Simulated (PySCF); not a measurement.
Match each property card to its molecule.

Structures:
1. `CCB1CCCCC1`
2. `[SiH3][Al]([SiH3])[SiH3]`
3. `C=CCC1=CN([SiH3])C=C1`
4. `FC[C@H]1CC[SiH2]O1`

Card P (geometry PBE0-D3(BJ)/def2-SVP):
- Rotational constants A, B, C: 5.013, 0.596, 0.556 GHz
- Static isotropic polarisability (wB97X-D/def2-SVPD): 117.8 au
- Dipole moment (wB97X-D/def2-SVPD): 1.51 D
- HOMO energy (wB97X-D/def2-SVPD): -8.01 eV
- Core binding energies (ΔSCF SCAN, pcX-2 on the ionised atom, pcseg-1 elsewhere, spin-free X2C, 2p3/2 from a spin–orbit splitting computed afterwards within the 2p shell): Si2p3/2 107.5, C1s 289.5, C1s 289.7, C1s 289.8, C1s 290.2, C1s 290.3, C1s 290.4, C1s 290.6, N1s 405.3, Si1s 1847.3 eV
- Lowest singlet excitation (TDDFT wB97X-D/def2-SVPD): 5.96 eV (208 nm, f = 0.005)

Card Q (geometry PBE0-D3(BJ)/def2-SVP):
- Rotational constants A, B, C: 1.649, 1.631, 0.844 GHz
- Static isotropic polarisability (wB97X-D/def2-SVPD): 131.5 au
- Lowest triplet excitation (Tamm–Dancoff) (TDA wB97X-D/def2-SVPD): 3.10 eV
- Core binding energies (ΔSCF SCAN, pcX-2 on the ionised atom, pcseg-1 elsewhere, spin-free X2C, 2p3/2 from a spin–orbit splitting computed afterwards within the 2p shell): Si2p3/2 106.1 (×3), Al1s 1566.6, Si1s 1845.8 (×3) eV
- Dipole moment (wB97X-D/def2-SVPD): 0.04 D

Card R (geometry PBE0-D3(BJ)/def2-SVP):
* Rotational constants A, B, C: 3.683, 1.243, 0.987 GHz
* Static isotropic polarisability (wB97X-D/def2-SVPD): 94.6 au
* HOMO energy (wB97X-D/def2-SVPD): -9.49 eV
* Dipole moment (wB97X-D/def2-SVPD): 0.06 D
* Isotropic shieldings of nuclei other than C and H, by class (GIAO PBE0/pcSseg-1): 15 (1 B) ppm
* Lowest singlet excitation (TDDFT wB97X-D/def2-SVPD): 6.06 eV (205 nm, f = 0.002)

Card S (geometry PBE0-D3(BJ)/def2-SVP):
* Rotational constants A, B, C: 4.953, 1.335, 1.114 GHz
* Static isotropic polarisability (wB97X-D/def2-SVPD): 75.0 au
* Point group: C1
* Lowest singlet excitation (TDDFT wB97X-D/def2-SVPD): 7.23 eV (171 nm, f = 0.002)
* Core binding energies (ΔSCF SCAN, pcX-2 on the ionised atom, pcseg-1 elsewhere, spin-free X2C, 2p3/2 from a spin–orbit splitting computed afterwards within the 2p shell): Si2p3/2 107.2, C1s 290.4, C1s 290.9, C1s 292.3, C1s 293.0, O1s 537.9, F1s 692.5, Si1s 1847.1 eV

Species are written as SMILES; each is one conformer at its optimised geometry, gas phase, non-relativistic unless stated. Electronic properties by PySCF. NMR classes are plain means over equivalent atoms (diastereotopic ones count apart unless rotation or inversion swaps them), as if these changed places fast.

Problem. Which card belongs to which structure?

Solution. P = 3, Q = 2, R = 1, S = 4. What ties each card to its structure:
- 1 (card R), C7H15B, monoisotopic mass 110.1 u, 8 heavy atoms: an asymmetric top with C = 0.987 GHz; polarisability 94.6 au for 62 electrons; dipole 0.06 D.
- 2 (card Q), AlH9Si3, monoisotopic mass 120.0 u, 4 heavy atoms: core lines of Al and Si; a nearly oblate symmetric top with C = 0.844 GHz; polarisability 131.5 au for 64 electrons, the largest shown; a dipole under 0.05 D.
- 3 (card P), C7H11NSi, monoisotopic mass 137.1 u, 9 heavy atoms: core lines of C, N and Si; an asymmetric top with C = 0.556 GHz, the lowest such constant on the cards; polarisability 117.8 au for 74 electrons; dipole 1.51 D.
- 4 (card S), C4H9FOSi, monoisotopic mass 120.0 u, 7 heavy atoms: core lines of C, F, O and Si; an asymmetric top with C = 1.114 GHz, the highest such constant on the cards; polarisability 75.0 au for 64 electrons, the smallest shown.

Time and hardware: 12 timed runs behind this (inputs of 13 to 23 atoms) took 21 s to 12 min of wall time each (median 3.9 min), on one thread of various Arm Neoverse and Intel Xeon processors. Of these: PBE0/pcSseg-1 NMR shielding (23 atoms), 76 s; PBE0-D3(BJ)/def2-SVP geometry optimisation (4 runs, 13 to 23 atoms), 34 s to 5.6 min each; TDDFT wB97X-D/def2-SVPD (4 runs, 13 to 23 atoms), 26 s to 12 min each. This isn't a like-for-like benchmark. The hosts were shared, so the times are rough.
